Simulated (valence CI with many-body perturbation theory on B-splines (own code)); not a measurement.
Forbidden lines of Ts LXXIX

Calculated by configuration interaction combined with many-body perturbation theory (CI+MBPT): three valence electrons over a frozen Dirac-Fock core [Kr], radial functions for each j: 9 s, 9 p, 10 d, 8 f, 5 g, 3 h, 1 i, with the one-electron correlation potential Σ1, the two-electron term Σ2, the three-electron term Σ3, Breit, model QED; selected CI, second order for the rest (own B-spline code, finite nucleus).

No measured spectrum was set against this ion. As an estimate, large intervals hold to a few tenths of a per cent, small ones and those within an open d or f shell to about a per cent. Only levels of the ground parity were solved; by the run's estimate the other parity begins above the list, which can be wrong where configurations are misplaced. The start configuration was taken from a lighter ion of the sequence.

Lines 1 to 9 of 9 in falling wavelength, among levels below 1838000 cm⁻¹, chosen from the decays that carry over 1 % of a level's rate. Wavelengths and rates use the calculated energies. Electric multipoles are in the length gauge, E1 and E2 with the static RPA response of the core. S is in atomic units (e²a₀⁴ for E2 and M2, e²a₀⁶ for E3), for M1 in squared Bohr magnetons. Weak lines are less certain than strong ones. Lines between different terms over intervals too small for the method are left out, as are lines whose strength nearly cancels. The highest levels of a list are the least certain.

Levels are named by their leading jj configuration (3d3/2^4 stands for four electrons in 3d with j = 3/2), which in mixed levels can hold well under half, so a name can repeat and another be missing. Letters in brackets count levels of one name in rising energy.

```
λ vac (Å)                      Upper                      Lower  Type   A (s⁻¹)  S (a.u.)
     1688      (4d3/2^2 4d5/2) J=9/2  (4d3/2^2 4d5/2) J=5/2 [a]    E2  1.68e-04  2.05e-05
     1529      (4d3/2^2 4d5/2) J=7/2  (4d3/2^2 4d5/2) J=5/2 [a]    M1  2.40e+03  2.54e+00
    64.41  (4d3/2^2 4d5/2) J=5/2 [a]            (4d3/2^3) J=3/2    M1  7.61e+07  4.53e+00
    63.14      (4d3/2^2 4d5/2) J=3/2            (4d3/2^3) J=3/2    M1  5.86e+07  2.19e+00
    61.81      (4d3/2^2 4d5/2) J=7/2            (4d3/2^3) J=3/2    E2  1.92e+05  1.23e-03
    61.80      (4d3/2^2 4d5/2) J=1/2            (4d3/2^3) J=3/2    M1  2.13e+07  3.73e-01
    61.80      (4d3/2^2 4d5/2) J=1/2            (4d3/2^3) J=3/2    E2  4.33e+05  6.97e-04
    56.58  (4d3/2^2 4d5/2) J=5/2 [b]            (4d3/2^3) J=3/2    M1  3.93e+06  1.58e-01
    56.58  (4d3/2^2 4d5/2) J=5/2 [b]            (4d3/2^3) J=3/2    E2  1.53e+05  4.77e-04
```

Timing: the run behind this needed 46 s of wall time on one thread of Arm Neoverse V1. The host was shared with other jobs.
